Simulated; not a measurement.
Born–Oppenheimer molecular dynamics of BBrH4 (6 atoms, charge 0, multiplicity 1). It starts at the highest image of a converged band, a first-order saddle point between two minima.

Computed with RKS B3LYP/def2-SVP.

| Quantity | Value |
| --- | --- |
| ensemble | NVE (velocity Verlet) |
| time step | 0.5 fs |
| steps asked | 200 |
| starting velocities drawn for | 300 K |
| seed | 5070 |

Frames 0.5 fs apart, positions in Å, forces in eV/Å.

Velocities at 80 fs (Å/ps):

```
B -0.72 -22.05 -1.38
H -6.36 46.63 63.27
H 3.56 -8.13 11.06
H 13.20 3.31 20.62
Br 0.07 1.78 -1.36
H -8.67 53.37 27.64
```

```xyz
6
Properties=species:S:1:pos:R:3:forces:R:3 time_fs=80 energy_less_start_eV=-0.698 T=1652
B 0.083 -0.574 -0.089 -0.54 -0.88 0.39
H -0.405 2.405 3.588 -0.14 -0.65 -0.26
H 1.086 -0.218 -0.727 -0.85 -0.13 0.54
H -1.017 -0.025 0.132 1.18 -0.07 -0.40
Br 0.084 -2.397 0.711 0.22 1.09 -0.53
H -0.264 3.080 3.861 0.14 0.65 0.26
6
Properties=species:S:1:pos:R:3:forces:R:3 time_fs=80.5 energy_less_start_eV=-0.715 T=1685
B 0.083 -0.585 -0.090 -0.52 -0.70 0.43
H -0.409 2.428 3.619 -0.15 -0.72 -0.27
H 1.087 -0.222 -0.721 -0.85 -0.15 0.50
H -1.009 -0.023 0.142 1.15 -0.11 -0.43
Br 0.084 -2.396 0.710 0.21 0.96 -0.50
H -0.268 3.108 3.875 0.15 0.72 0.27
6
Properties=species:S:1:pos:R:3:forces:R:3 time_fs=81 energy_less_start_eV=-0.739 T=1730
B 0.082 -0.596 -0.091 -0.48 -0.53 0.47
H -0.412 2.449 3.650 -0.13 -0.64 -0.22
H 1.086 -0.227 -0.713 -0.81 -0.17 0.44
H -0.998 -0.022 0.151 1.08 -0.12 -0.45
Br 0.084 -2.395 0.709 0.20 0.82 -0.46
H -0.272 3.137 3.890 0.13 0.64 0.22
6
Properties=species:S:1:pos:R:3:forces:R:3 time_fs=81.5 energy_less_start_eV=-0.765 T=1781
B 0.082 -0.607 -0.091 -0.43 -0.38 0.51
H -0.416 2.468 3.680 -0.09 -0.42 -0.13
H 1.082 -0.232 -0.705 -0.73 -0.17 0.36
H -0.985 -0.021 0.159 0.97 -0.12 -0.46
Br 0.084 -2.394 0.708 0.19 0.67 -0.41
H -0.276 3.168 3.905 0.09 0.42 0.14
6
Properties=species:S:1:pos:R:3:forces:R:3 time_fs=82 energy_less_start_eV=-0.791 T=1829
B 0.081 -0.619 -0.091 -0.38 -0.25 0.55
H -0.421 2.486 3.710 -0.03 -0.12 -0.03
H 1.077 -0.237 -0.695 -0.62 -0.16 0.26
H -0.969 -0.020 0.166 0.82 -0.09 -0.45
Br 0.084 -2.393 0.708 0.18 0.51 -0.36
H -0.279 3.200 3.921 0.02 0.12 0.03
6
Properties=species:S:1:pos:R:3:forces:R:3 time_fs=82.5 energy_less_start_eV=-0.810 T=1866
B 0.080 -0.630 -0.092 -0.32 -0.14 0.59
H -0.425 2.504 3.740 0.04 0.20 0.06
H 1.071 -0.243 -0.686 -0.48 -0.14 0.14
H -0.951 -0.020 0.171 0.63 -0.05 -0.43
Br 0.084 -2.392 0.707 0.16 0.34 -0.31
H -0.282 3.232 3.937 -0.04 -0.20 -0.06
6
Properties=species:S:1:pos:R:3:forces:R:3 time_fs=83 energy_less_start_eV=-0.821 T=1888
B 0.079 -0.642 -0.092 -0.26 -0.05 0.63
H -0.429 2.523 3.770 0.09 0.49 0.12
H 1.063 -0.249 -0.675 -0.31 -0.12 0.01
H -0.932 -0.019 0.176 0.42 0.01 -0.39
Br 0.085 -2.391 0.706 0.15 0.16 -0.25
H -0.285 3.263 3.952 -0.09 -0.49 -0.12
6
Properties=species:S:1:pos:R:3:forces:R:3 time_fs=83.5 energy_less_start_eV=-0.824 T=1894
B 0.078 -0.654 -0.092 -0.19 0.03 0.65
H -0.433 2.542 3.800 0.13 0.71 0.16
H 1.055 -0.256 -0.665 -0.12 -0.08 -0.12
H -0.912 -0.019 0.179 0.18 0.08 -0.35
Br 0.085 -2.390 0.705 0.13 -0.03 -0.18
H -0.289 3.293 3.968 -0.13 -0.70 -0.16
6
Properties=species:S:1:pos:R:3:forces:R:3 time_fs=84 energy_less_start_eV=-0.820 T=1885
B 0.077 -0.665 -0.091 -0.12 0.10 0.66
H -0.437 2.564 3.830 0.15 0.82 0.17
H 1.047 -0.262 -0.655 0.08 -0.05 -0.26
H -0.891 -0.018 0.182 -0.07 0.17 -0.29
Br 0.085 -2.389 0.705 0.12 -0.23 -0.11
H -0.293 3.322 3.982 -0.16 -0.82 -0.17
6
Properties=species:S:1:pos:R:3:forces:R:3 time_fs=84.5 energy_less_start_eV=-0.809 T=1866
B 0.076 -0.677 -0.091 -0.05 0.18 0.66
H -0.440 2.587 3.861 0.15 0.83 0.15
H 1.038 -0.269 -0.646 0.27 -0.01 -0.40
H -0.871 -0.017 0.184 -0.32 0.26 -0.23
Br 0.085 -2.388 0.704 0.10 -0.44 -0.03
H -0.297 3.349 3.997 -0.15 -0.83 -0.15
6
Properties=species:S:1:pos:R:3:forces:R:3 time_fs=85 energy_less_start_eV=-0.794 T=1837
B 0.075 -0.688 -0.091 0.02 0.28 0.64
H -0.443 2.612 3.893 0.13 0.73 0.11
H 1.030 -0.276 -0.637 0.45 0.02 -0.52
H -0.851 -0.016 0.186 -0.55 0.35 -0.17
Br 0.085 -2.387 0.703 0.08 -0.65 0.06
H -0.302 3.374 4.011 -0.13 -0.73 -0.11
6
Properties=species:S:1:pos:R:3:forces:R:3 time_fs=85.5 energy_less_start_eV=-0.776 T=1800
B 0.074 -0.700 -0.090 0.08 0.41 0.59
H -0.446 2.639 3.924 0.09 0.52 0.07
H 1.024 -0.282 -0.630 0.60 0.04 -0.63
H -0.833 -0.013 0.187 -0.74 0.42 -0.12
Br 0.085 -2.386 0.702 0.06 -0.88 0.15
H -0.307 3.397 4.025 -0.09 -0.52 -0.07
```

Of the whole run (100 fs, mean temperature of the second half 1510 K): The conserved energy stayed within 0.18 meV per atom of its start (net change 0.067 meV per atom), so the integration is sound. The kinetic energy rose, since the run started high on the potential surface and went downhill. It ends in pieces (BBrH2 + H2), so much of that is their flight and rotation, not heat. A run of 0.1 ps of so small a system gives no equilibrium averages. The orbitals stay closed-shell, which can raise the energy where a bond breaks towards radicals; this wasn't checked here.

The run took 5.3 min on 1 thread of Intel(R) Xeon(R) Platinum 8488C (Sapphire Rapids), with other jobs on the host, peak memory 0.13 GiB.
